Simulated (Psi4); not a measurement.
C5H4N (SMILES [c]1ccccn1), doublet, at a GFN2-xTB geometry. Base run: CAM-B3LYP/STO-3G in Psi4.

Psi4 was given this input:
```
memory 2 GB

molecule mol {
0 2
C     0.632091   -1.220249    0.002131
N    -0.646292   -1.234425   -0.054159
C    -1.342506   -0.105418   -0.061010
C    -0.676995    1.107414   -0.006461
C     0.711769    1.113469    0.054494
C     1.414913   -0.085478    0.060184
H    -2.419885   -0.183376   -0.109832
H    -1.232820    2.032636   -0.011430
H     1.249809    2.050817    0.097691
H     2.491306   -0.117527    0.106659
}

set {
  basis sto-3g
  reference uks
}

energy('cam-b3lyp')
print_variables()
```

Each row names what was changed in the base input (with any setting that the change needs).

```json
[
 {"change": "base", "ΔE vs base (kcal/mol)": "0.000", "<S^2>": "0.756", "SCF cycles": "12", "outcome": "converged"},
 {"change": "charge = 2; multiplicity = 2", "ΔE vs base (kcal/mol)": "-", "<S^2>": "-", "SCF cycles": "-", "outcome": "not converged"},
 {"change": "charge = 1; multiplicity = 1", "ΔE vs base (kcal/mol)": "160.5", "<S^2>": "0.000", "SCF cycles": "10", "outcome": "converged"},
 {"change": "charge = 0; multiplicity = 4", "ΔE vs base (kcal/mol)": "-", "<S^2>": "-", "SCF cycles": "-", "outcome": "not converged"},
 {"change": "charge = -1; multiplicity = 1", "ΔE vs base (kcal/mol)": "92.0", "<S^2>": "0.000", "SCF cycles": "10", "outcome": "converged"},
 {"change": "charge = 0; multiplicity = 6", "ΔE vs base (kcal/mol)": "230.7", "<S^2>": "8.758", "SCF cycles": "14", "outcome": "converged"},
 {"change": "charge = 1; multiplicity = 3", "ΔE vs base (kcal/mol)": "200.7", "<S^2>": "2.028", "SCF cycles": "14", "outcome": "converged"}
]
```

Open shells are given as the SCF converged; they aren't shown to be the lowest states, and a large step between rows can be another state.

All states are at the same geometry, so the differences are vertical. Another spin state of an ion may lie lower. Anions depend strongly on diffuse functions, and one that lies above the neutral species isn't bound at this level. A row whose <S^2> is well above S(S+1) is a mixture of spin states.
